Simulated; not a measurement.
All-electron atom: neutral dubnium in [Rn] 5f14 6d1 7s2 7p2 (not the ground configuration). Method: Dirac Kohn-Sham, PBE, spin-unpolarised, spherical densities, finite nucleus; open shells fill j = l - 1/2 first; Fermi nuclear charge, rms radius 5.96 fm (estimated from 0.836 A^(1/3) + 0.57 fm); computed with a radial shooting solver on a logarithmic mesh with Libxc functionals.

Spin-orbit splittings of the eigenvalues, e(l+1/2) - e(l-1/2), with zeta = 2 splitting/(2l+1) and mean radii in bohr:

shell  occ.  splitting (eV)  zeta (eV)  <r> j=l-1/2  <r> j=l+1/2
2p        6            7571       5048      0.03592      0.04810
3p        6            1803       1202       0.1111       0.1328
3d       10           331.9      132.8       0.1136       0.1197
4p        6           500.1      333.4       0.2531       0.2937
4d       10           85.91      34.36       0.2861       0.2974
4f       14           24.53      7.009       0.2781       0.2834
5p        6           135.1      90.07       0.5285       0.6120
5d       10           19.68      7.872       0.6599       0.6873
5f       14           3.339     0.9540       0.8861       0.9120
6p        6           22.95      15.30        1.216        1.475
6d        1           1.379     0.5514        2.198        2.378
7p        2           1.685      1.124        3.770        4.836

Cost: the run behind this took 0.18 s of wall time on one thread (processor not recorded).
